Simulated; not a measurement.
Q: At3+, 82 electrons, occupied as [Xe] 4f14 5d10 6s1 6p3 (not the ground configuration). Method: scalar-relativistic Kohn-Sham, LDA (Slater exchange, Perdew-Wang correlation), spin-polarised, spherical densities, point nucleus; open shells are filled with parallel spins first (spin-orbit coupling, left out, can overturn this in heavy ions); computed with a radial shooting solver on a logarithmic mesh with Libxc functionals. Some entries of the table are withheld. Estimate them.

orbital,occ.,eigenvalue (eV),<1/r> (bohr^-1),<r> (bohr)
1s up,1,-95903.40,107.3,0.01529
1s down,1,-95903.27,107.3,0.01529
2s up,1,-17413.85,25.23,0.06431
2s down,1,-17413.78,25.23,0.06431
2p up,3,-14816.16,21.85,0.05884
2p down,3,-14816.08,21.85,0.05884
3s up,1,-4272.745,9.338,0.1660
3s down,1,-4272.665,9.338,0.1660
3p up,3,-3536.131,8.369,0.1686
3p down,3,-3536.046,8.369,0.1686
3d up,5,-2819.339,7.832,0.1529
3d down,5,-2819.260,7.832,0.1529
4s up,1,-1030.123,4.042,0.3634
4s down,1,-1029.998,4.042,0.3634
4p up,3,-788.9145,3.611,0.3887
4p down,3,-788.7781,3.611,0.3887
4d up,5,-520.6802,3.255,0.4066
4d down,5,-520.5301,3.255,0.4066
4f up,7,-227.0095,2.883,0.4178
4f down,7,-226.8482,2.884,0.4177
5s up,1,-218.7921,1.747,0.7876
5s down,1,-218.4566,1.748,0.7871
5p up,3,-148.9209,1.502,0.8942
5p down,3,-148.4998,1.505,0.8922
5d up,5,-71.6054,1.176,(1)
5d down,5,-70.7153,1.187,(2)
6s up,1,-49.7830,0.7028,1.837
6s down,0,-46.9183,0.7117,1.824
6p up,3,-34.5372,0.5732,2.219
6p down,0,-31.4845,0.5691,2.244

A: 
(1) 5d up <r> (bohr): 1.116
(2) 5d down <r> (bohr): 1.104

Timing: the calculation behind this took 0.4 s of wall time on one thread (processor not recorded).
